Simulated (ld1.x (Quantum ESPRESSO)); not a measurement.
**Pseudopotential generation for thorium (Th): TM, PBE, fully relativistic.**

ld1.x (Quantum ESPRESSO) 7.5 input, shortened:

```
&input
   title='Th', zed=90., rel=2, dft='PBE', iswitch=3,
   config='[Rn] 5f0 6d2 7s1.5 7p0.5', rel_dist='average'
 /
 &inputp
   pseudotype=2, tm=.true., lloc=-2, rcloc=2.98,
   nlcc=.false.
 /
4
7S  1  0   1.50   0.00  3.45  3.45  0.0
6P  2  1   6.00   0.00  2.15  2.15  0.0
6D  3  2   2.00   0.00  2.75  2.75  0.0
5F  4  3   0.00   0.00  1.80  1.80  0.0
 &test
   configts(1)='5f0 6p6 6d2 7s1.5 7p0.5'
 /
```

Open shells are filled in proportion to 2j + 1 (rel_dist='average').

Occupied shells without a wave of their own: 7p. They enter only through the test configuration that unscreens the potential.

Poles of the logarithmic derivatives, all-electron (AE) and pseudo (PS). s: poles at -3.4, 0.9 (AE) and -0.1, 1.0, 4.5 (PS) Ry. p1/2: poles at -2.2, 1.6 (AE) and -2.2, 1.8 (PS) Ry. p3/2: poles at -1.5, 2.1 (AE) and -1.5, 2.1 (PS) Ry. d3/2: poles at 0.1, 3.7 (AE) and 0.1, 3.7 (PS) Ry. d5/2: poles at 0.2, 3.9 (AE) and 0.2, 3.8 (PS) Ry. f5/2: poles at -0.3, 2.3 (AE) and -0.3, 2.8 (PS) Ry. f7/2: poles at -0.2, 2.4 (AE) and -0.2, 2.8 (PS) Ry. Test radius 3.74 bohr.

- Ghost test: ghost state, extra bound levels that the all-electron valence spectrum of the same l lacks: s at -1.45 eV; a true bound ghost makes a file unfit for plane-wave use (spherical-Bessel basis up to 400 Ry, 20 bohr box)
- Largest excitation error: +424 meV (all-electron minus pseudo) for 5f0 6p5 6d2 7s2 7p0, out of 7 test configurations

The calculation behind this took 3.9 s of wall time on one thread (processor not recorded).
